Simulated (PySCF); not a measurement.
Electronic absorption of Ga(TeMe2)H3

Ga(TeMe2)H3, C₂H₉GaTe.
SMILES: `[H][Ga]([H])([H])<-[Te](C)C`

Computed with TDDFT PBE0/def2-SVPD, vertical, gas phase, core orbitals frozen in the response, def2 core potentials past Kr (PySCF). Isolated species at its PBE0-D3(BJ)/def2-SVP geometry, gas phase. Spin–orbit coupling is left out.

```tsv
state	E (eV)	ν̃ (cm⁻¹)	f	main configurations (H = HOMO, L = LUMO)
S1	4.59	36980	0.0022	H→L (99%)
S2	5.53	44590	0.0061	H-1→L (98%)
S3	5.60	45160	0.0013	H-2→L (82%), H→L+1 (16%)
S4	5.66	45650	0.033	H→L+1 (66%), H→L+2 (20%), H-2→L (11%)
S5	5.98	48260	0.221	H→L+2 (76%), H→L+1 (14%)
S6	6.18	49870	0.012	H-1→L+1 (74%), H-2→L+1 (13%)
S7	6.20	50000	0.0066	H-2→L+1 (79%), H-1→L+1 (11%)
S8	6.53	52670	0.0006	H-1→L+2 (45%), H-2→L+2 (39%)
S9	6.55	52840	0.0023	H-2→L+2 (48%), H-1→L+2 (32%)
S10	6.67	53810	0.300	H→L+3 (73%), H→L+4 (12%)
S11	6.97	56200	0.012	H-3→L (59%), H→L+5 (25%)
S12	6.98	56260	0.032	H→L+4 (56%), H-1→L+3 (29%)
S13	7.06	56940	0.253	H-1→L+3 (58%), H→L+4 (26%)
S14	7.07	57030	0.034	H→L+5 (71%), H-3→L (21%)
S15	7.11	57370	0.136	H-2→L+3 (82%)
```

Triplets (Tamm–Dancoff): T1 4.12 eV, H→L (97%); T2 4.79 eV, H→L+1 (91%); T3 5.34 eV, H-1→L (80%), H-3→L (15%); T4 5.42 eV, H-2→L (94%).

The lowest singlet lies at 4.59 eV (270 nm, ultraviolet) and is very weak; its leading configuration is HOMO→LUMO (99%). The most intense listed level is S10 at 6.67 eV (186 nm, f = 0.300), 2.09 eV above S1. S11/S12 lie within about 0.01 eV of each other. Löwdin shares by element: HOMO tellurium 59%, gallium 16%, carbon 13%; LUMO tellurium 57%, carbon 26%, gallium 4%. Orbital energies (eV): HOMO-3 -9.13, HOMO-2 -7.65, HOMO-1 -7.61, HOMO -7.07, LUMO -1.11, LUMO+1 -0.44, LUMO+2 -0.06. Of the 15 states listed, 9 reach f = 0.01 and none stays under 0.0005. All these states lie below the vertical ionisation energy of 8.90 eV (ΔSCF). The window holds the lowest 15 singlets.

Timing: the TDDFT PBE0/def2-SVPD run behind this (13 atoms in its input) took 7.2 min on one thread of Intel Xeon at 2.5 GHz, with a peak memory of 0.93 GiB. The host was shared, so the time is rough.
